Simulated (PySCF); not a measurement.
## Two-component Hartree-Fock for Es⁷¹⁺ (einsteinium, charge +71)

Start: [Ar] 3d10. Calculated with PySCF 2.14 in an even-tempered Gaussian basis (17 s from 9.2 bohr⁻², ratio 2.6; 15 p from 12 bohr⁻², ratio 2.6; 10 d from 12 bohr⁻², ratio 2.6; 5 f from 12 bohr⁻², ratio 2.8): generalised Hartree-Fock with the X2C-1e Hamiltonian and a Gaussian nucleus; spin-orbit coupling (SO) screened by Boettger's factors.

```json
{"spinor shell": "1s1/2", "electrons": "2", "ε, screened SO (eV)": "-144173.7", "weight of nominal j (screened SO)": "1.000", "rms radius, screened SO (bohr)": "0.0136"}
{"spinor shell": "2s1/2", "electrons": "2", "ε, screened SO (eV)": "-31784.7", "weight of nominal j (screened SO)": "1.000", "rms radius, screened SO (bohr)": "0.0550"}
{"spinor shell": "2p1/2", "electrons": "2", "ε, screened SO (eV)": "-30897.3", "weight of nominal j (screened SO)": "1.000", "rms radius, screened SO (bohr)": "0.0457"}
{"spinor shell": "2p3/2", "electrons": "4", "ε, screened SO (eV)": "-25321.3", "weight of nominal j (screened SO)": "1.000", "rms radius, screened SO (bohr)": "0.0562"}
{"spinor shell": "3s1/2", "electrons": "2", "ε, screened SO (eV)": "-11589.1", "weight of nominal j (screened SO)": "1.000", "rms radius, screened SO (bohr)": "0.138"}
{"spinor shell": "3p1/2", "electrons": "2", "ε, screened SO (eV)": "-11199.2", "weight of nominal j (screened SO)": "1.000", "rms radius, screened SO (bohr)": "0.131"}
{"spinor shell": "3d3/2", "electrons": "4", "ε, screened SO (eV)": "-9242.6", "weight of nominal j (screened SO)": "1.000", "rms radius, screened SO (bohr)": "0.128"}
{"spinor shell": "3d5/2", "electrons": "6", "ε, screened SO (eV)": "-8969.2", "weight of nominal j (screened SO)": "1.000", "rms radius, screened SO (bohr)": "0.133"}
```

Problem. Where does 3p3/2 lie, and what is the 3p spin-orbit splitting (screened SO)?

Solution. At -9811.6 eV, 1387.6 eV above 3p1/2.

| quantity | screened SO |
| --- | --- |
| E (hartree) | -29105.09865 |
| M_J | 0 |
| ⟨J²⟩ | 0.000 |
| ⟨L²⟩ | 0.242 |
| ⟨S²⟩ | 0.242 |

Breit and QED terms are absent; they matter most for the inner s and p1/2 levels.

Densities and radii are taken from the X2C orbitals without a picture-change correction, which distorts them close to the nucleus.

The PySCF run behind this needed 17 s of wall time on one thread of Arm Neoverse V1. The host was shared, so the time is rough. Work shared with other runs, such as the integrals, isn't counted.
